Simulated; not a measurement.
Input (B3LYP/def2-TZVPD):

Input:
```yaml
crystal:
  periodic: [false, false, false]
  atoms:
    - {symbol: C, position_ang: [2.59631236, 0.62596370, -0.25360935]}
    - {symbol: C, position_ang: [1.31592218, -0.04889363, 0.23481991]}
    - {symbol: C, position_ang: [0.03883974, 0.55295131, -0.34619327]}
    - {symbol: C, position_ang: [-1.20696771, -0.28533131, 0.02168604]}
    - {symbol: O, position_ang: [-1.15577481, -1.50751758, -0.31884685]}
    - {symbol: C, position_ang: [-2.22641624, 0.37580949, 0.67528986]}
    - {symbol: H, position_ang: [2.60869363, 1.69073342, 0.00238013]}
    - {symbol: H, position_ang: [2.68265443, 0.55416888, -1.34244021]}
    - {symbol: H, position_ang: [3.49294779, 0.17067522, 0.18131672]}
    - {symbol: H, position_ang: [1.31941784, -1.11028341, -0.02393423]}
    - {symbol: H, position_ang: [1.26565152, 0.00573415, 1.32848146]}
    - {symbol: H, position_ang: [0.12396770, 0.55548372, -1.44166776]}
    - {symbol: H, position_ang: [-0.07067303, 1.59374512, -0.02062665]}
    - {symbol: H, position_ang: [-2.15324412, 1.43019421, 0.91384166]}
    - {symbol: H, position_ang: [-3.12935932, -0.15330794, 0.96146451]}
basis:
  gaussian:
    orbitals: def2-TZVPD
hamiltonian:
  xc: {name: B3LYP}
total_charge: -1
output: {forces: true}
```

Output:

```
Functional definition: B3LYP
integrals: 0.26 GiB planned
1513 factors; their error is unknown
0.47 GiB of the device are held for the grids
1.75 GiB of device memory are held for the factors and their scratch space
mean field: 2.17 GiB planned
mean field evaluation 1: about -7372.1328 eV, gradient 6.7e1 eV
mean field evaluation 2: about -7330.8454 eV, gradient 1.2e2 eV
mean field evaluation 4: about -7382.0040 eV, gradient 1.1e1 eV
mean field evaluation 8: about -7382.4444 eV, gradient 3.9e-1 eV
mean field evaluation 16: about -7382.4106 eV, gradient 2.3e-3 eV
mean field -7382.41060576 eV, -271.2985857841 hartree, gradient 2.0e-5 eV, S^2 0.000000; 0 other end points of the search recorded, 0 dependent functions left out
the calculation of the forces begins
reference -7382.41094701 eV, -271.2985983247 hartree; 24, 24 occupied and 282, 282 virtual orbitals, 1513 factors
Total energy: -7382.41094701 eV, -271.2985983247 hartree
Atom 0 at     2.596312     0.625964    -0.253609 Å, force     0.016730     0.007285    -0.004903 eV/Å
Atom 1 at     1.315922    -0.048894     0.234820 Å, force     0.012891    -0.003840     0.013929 eV/Å
Atom 2 at     0.038840     0.552951    -0.346193 Å, force    -0.001164    -0.004343    -0.018998 eV/Å
Atom 3 at    -1.206968    -0.285331     0.021686 Å, force     0.013592     0.171875     0.007131 eV/Å
Atom 4 at    -1.155775    -1.507518    -0.318847 Å, force    -0.044114    -0.141394    -0.026873 eV/Å
Atom 5 at    -2.226416     0.375809     0.675290 Å, force    -0.029521    -0.032267     0.014930 eV/Å
Atom 6 at     2.608694     1.690733     0.002380 Å, force     0.012517     0.007690     0.002042 eV/Å
Atom 7 at     2.682654     0.554169    -1.342440 Å, force     0.011955     0.000435    -0.006352 eV/Å
Atom 8 at     3.492948     0.170675     0.181317 Å, force     0.005203     0.000463     0.000646 eV/Å
Atom 9 at     1.319418    -1.110283    -0.023934 Å, force     0.030620    -0.012171     0.007371 eV/Å
Atom 10 at     1.265652     0.005734     1.328481 Å, force     0.012650    -0.006184     0.013416 eV/Å
Atom 11 at     0.123968     0.555484    -1.441668 Å, force    -0.007812     0.003284    -0.010379 eV/Å
Atom 12 at    -0.070673     1.593745    -0.020627 Å, force    -0.012126     0.002069    -0.000865 eV/Å
Atom 13 at    -2.153244     1.430194     0.913842 Å, force    -0.007245     0.005241     0.003731 eV/Å
Atom 14 at    -3.129359    -0.153308     0.961465 Å, force    -0.014176     0.001858     0.005174 eV/Å
Dipole moment:     1.238845     0.641157    -0.041101 e Å
```

It need not be the lowest isomer of its formula. Whether it binds its extra electron was not tested at this geometry.
